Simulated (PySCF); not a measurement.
Al(H)3(SH2) (AlH5S), SMILES S.[AlH3] (of its parts, which are bonded in the computed structure), neutral, multiplicity 1. Atoms are numbered in the order given.

```xyz
7

Al    -1.3372    -0.0082     0.0000
H     -1.5245     0.7778     1.3755
H     -1.5245     0.7778    -1.3755
H     -1.5087    -1.5956     0.0000
S      1.1941     0.1081     0.0000
H      1.4177    -0.7913     0.9735
H      1.4177    -0.7913    -0.9735
```

Geometry optimised at PBE0-D3(BJ)/def2-TZVP.

All values below come from PySCF with PBE0-D3(BJ)/def2-TZVP.

Frequencies are harmonic and unscaled.

List the normal modes with their intensities. (Estimate from the structure and the level; the computed values follow.)


```
mode  ν (cm⁻¹)  IR (km/mol)  Raman (Å⁴/amu)  depolarisation  moving atoms (share of kinetic energy)
----  --------  -----------  --------------  --------------  --------------------------------------
1          130          7.6             0.2            0.75                                  H 98 %
2          235         12.9             1.0            0.09                         Al 49 %, S 47 %
3          286         13.4             0.1            0.75                                  H 99 %
4          321          7.2             2.7            0.34                                  H 97 %
5          528          6.3             6.7            0.75                                  H 91 %
6          590          0.4            10.4            0.75                                  H 94 %
7          721        549.8             0.5            0.22                                  H 93 %
8          762        174.0            10.2            0.74                                  H 95 %
9          769        169.7             8.7            0.75                                  H 95 %
10        1200          0.5            10.3            0.72                                  H 97 %
11        1876        266.7            76.0            0.43                                  H 95 %
12        1883        275.8            60.6            0.75                                  H 95 %
13        1887         50.7           304.2            0.02                                  H 99 %
14        2708          9.1           121.6            0.06                                  H 97 %
15        2721          8.3            67.4            0.75                                  H 97 %
```
